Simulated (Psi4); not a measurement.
Al2Br2F4, singlet, at a GFN2-xTB geometry (such geometries of metal compounds can be far from the true shape); WB97M-V/pcseg-1 (Psi4).

The Psi4 input:
```
memory 2 GB

molecule mol {
0 1
  Al    1.558110   -0.001345    0.000363
  Al   -1.558092    0.001367    0.007316
  Br    0.001555    1.815534   -0.010982
  F     2.261901    0.002385    1.474262
  F     2.273381   -0.006283   -1.467995
  Br   -0.001581   -1.815567   -0.000297
  F    -2.255292    0.006316    1.484341
  F    -2.279916   -0.002321   -1.457835
}

set basis pcseg-1
set reference rks

energy('wb97m-v')
print_variables()
```

The log (banner, timings and long lists left out):

```
   => Loading Basis Set <=

    Name: PCSEG-1
    Role: ORBITAL
    Keyword: BASIS

         ---------------------------------------------------------
                                   SCF
               by Justin Turney, Rob Parrish, Andy Simmonett
                          and Daniel G. A. Smith
                              RKS Reference
         ---------------------------------------------------------

  ==> Geometry <==

    Molecular point group: c1
    Full point group: C1

    Geometry (in Angstrom), charge = 0, multiplicity = 1:

       Center              X                  Y                   Z               Mass
    ------------   -----------------  -----------------  -----------------  -----------------
         AL           1.558110557092    -0.001344416713     0.000572504582    26.981538530000
         AL          -1.558091442908     0.001367583287     0.007525504582    26.981538530000
         BR           0.001555557092     1.815534583287    -0.010772495418    78.918337600000
         F            2.261901557092     0.002385583287     1.474471504582    18.998403162730
         F            2.273381557092    -0.006282416713    -1.467785495418    18.998403162730
         BR          -0.001580442908    -1.815566416713    -0.000087495418    78.918337600000
         F           -2.255291442908     0.006316583287     1.484550504582    18.998403162730
         F           -2.279915442908    -0.002320416713    -1.457625495418    18.998403162730

  Running in c1 symmetry.

  Rotational constants: A =      0.02462  B =      0.02456  C =      0.01618 [cm^-1]
  Rotational constants: A =    738.05399  B =    736.42789  C =    484.98457 [MHz]
  Nuclear repulsion = 1295.252702451609366

  Charge       = 0
  Multiplicity = 1
  Electrons    = 132
  Nalpha       = 66
  Nbeta        = 66

  ==> Algorithm <==

  SCF Algorithm Type is DF.
  DIIS enabled.
  MOM disabled.
  Fractional occupation disabled.
  Guess Type is SAD.
  Energy threshold   = 1.00e-06
  Density threshold  = 1.00e-06
  Integral threshold = 1.00e-12

  ==> Primary Basis <==

  Basis Set: PCSEG-1
    Blend: PCSEG-1
    Number of shells: 62
    Number of basis functions: 146
    Number of Cartesian functions: 156
    Spherical Harmonics?: true
    Max angular momentum: 2

  ==> DFT Potential <==

   => LibXC <=

    Version 7.1.2
    S. Lehtola, C. Steigemann, M. J. T. Oliveira, and M. A. L. Marques,  SoftwareX 7, 1–5 (2018) (10.1016/j.softx.2017.11.002)

   => Composite Functional: WB97M-V <=

    wB97M-V Hyb-GGA Exchange-Correlation Functional

    N. Mardirossian and M. Head-Gordon,  J. Chem. Phys. 144, 214110 (2016) (10.1063/1.4952647)

    Deriv               =              1
    GGA                 =           TRUE
    Meta                =           TRUE

    Exchange Hybrid     =           TRUE
    MP2 Hybrid          =          FALSE

   => Exchange-Correlation Functionals <=

    1.0000   wB97M-V exchange-correlation functional

   => Exact (HF) Exchange <=

    0.8500            HF,LR [omega = 0.3000]
    0.1500               HF

   => LibXC Density Thresholds  <==

    XC_HYB_MGGA_XC_WB97M_V:  1.00E-13

   => VV10 Non-Local Parameters <=

    VV10 B              =     6.0000E+00
    VV10 C              =     1.0000E-02

   => Molecular Quadrature <=

    Radial Scheme          =       TREUTLER
    Pruning Scheme         =           NONE
    Nuclear Scheme         =       TREUTLER

    Blocking Scheme        =         OCTREE
    BS radius alpha        =              1
    Pruning alpha          =              1
    Radial Points          =             75
    Spherical Points       =            302
    Total Points           =         171756
    Total Blocks           =           1377
    Max Points             =            256
    Max Functions          =            127
    Weights Tolerance      =       1.00E-15

   => Loading Basis Set <=

    Name: (PCSEG-1 AUX)
    Role: JKFIT
    Keyword: DF_BASIS_SCF

  ==> Integral Setup <==

  SCF_SUBTYPE=INCORE selected. In-core MEM_DF algorithm will be used.
  Using in-core AOs.

  ==> MemDFJK: Density-Fitted J/K Matrices <==

    J tasked:                   Yes
    K tasked:                   Yes
    wK tasked:                  Yes
    Omega:                3.000E-01
    Algorithm:                 Core
    Schwarz Cutoff:           1E-12
    Mask sparsity (%):      12.1411
    Fitting Condition:        1E-10

   => Auxiliary Basis Set <=

  Basis Set: (PCSEG-1 AUX)
    Blend: DEF2-UNIVERSAL-JKFIT
    Number of shells: 296
    Number of basis functions: 1096
    Number of Cartesian functions: 1424
    Spherical Harmonics?: true
    Max angular momentum: 5

  Minimum eigenvalue in the overlap matrix is 1.2382191662E-02.
  Reciprocal condition number of the overlap matrix is 2.7260160103E-03.
    Using symmetric orthogonalization.

  ==> Pre-Iterations <==

  SCF Guess: Superposition of Atomic Densities via on-the-fly atomic UHF (no occupation information).

   -------------------------
    Irrep   Nso     Nmo
   -------------------------
     A        146     146
   -------------------------
    Total     146     146
   -------------------------

  ==> Iterations <==

                           Total Energy        Delta E     RMS |[F,P]|

   @DF-RKS iter SAD: -6028.10456649038679   -6.02810e+03   0.00000e+00
   @DF-RKS iter   1: -6031.48932331246942   -3.38476e+00   7.52772e-03 ADIIS/DIIS
   @DF-RKS iter   2: -6031.55085803276779   -6.15347e-02   7.25477e-03 ADIIS/DIIS
   @DF-RKS iter   3: -6031.88703279115089   -3.36175e-01   9.32446e-04 ADIIS/DIIS
   @DF-RKS iter   4: -6031.89347124916094   -6.43846e-03   1.19961e-04 ADIIS/DIIS
   @DF-RKS iter   5: -6031.89359827332282   -1.27024e-04   2.45025e-05 DIIS
   @DF-RKS iter   6: -6031.89360656535700   -8.29203e-06   4.90559e-06 DIIS
   @DF-RKS iter   7: -6031.89360699569897   -4.30342e-07   7.98532e-07 DIIS
  Energy and wave function converged.

  ==> Post-Iterations <==

   Electrons on quadrature grid:
      Ntotal   =  131.9996955619 ; deviation = -3.044e-04

    Orbital Energies [Eh]
    ---------------------

    Doubly Occupied:

[...]
    Virtual:

[...]
    Final Occupation by Irrep:
              A
    DOCC [    66 ]
    NA   [    66 ]
    NB   [    66 ]

  @DF-RKS Final Energy: -6031.89360699569897

   => Energetics <=

    Nuclear Repulsion Energy =           1295.2527024516093661
    One-Electron Energy =              -10979.1154049924625724
    Two-Electron Energy =                3857.0550921763251608
    DFT Exchange-Correlation Energy =    -205.6315691996515511
    Empirical Dispersion Energy =           0.0000000000000000
    VV10 Nonlocal Energy =                  0.5455725684815091
    Total Energy =                      -6031.8936069956980646

Computation Completed

Properties will be evaluated at   0.000000,   0.000000,   0.000000 [a0]

Properties computed using the SCF density matrix

 Multipole Moments:

 ------------------------------------------------------------------------------------
     Multipole            Electronic (a.u.)      Nuclear  (a.u.)        Total (a.u.)
 ------------------------------------------------------------------------------------

 L = 1.  Multiply by 2.5417464519 to convert [e a0] to [Debye]
 Dipole X            :         -0.0001363            0.0001201           -0.0000162
 Dipole Y            :         -0.0001814            0.0001531           -0.0000284
 Dipole Z            :         -0.0609049            0.0522955           -0.0086094
 Magnitude           :                                                    0.0086095

 ------------------------------------------------------------------------------------

  Variable Map:
  ----------------------------------------------------------------------------
[...]
  Array Variable Map:
  ----------------------------------------------------------------------------
[...]
[...]
```
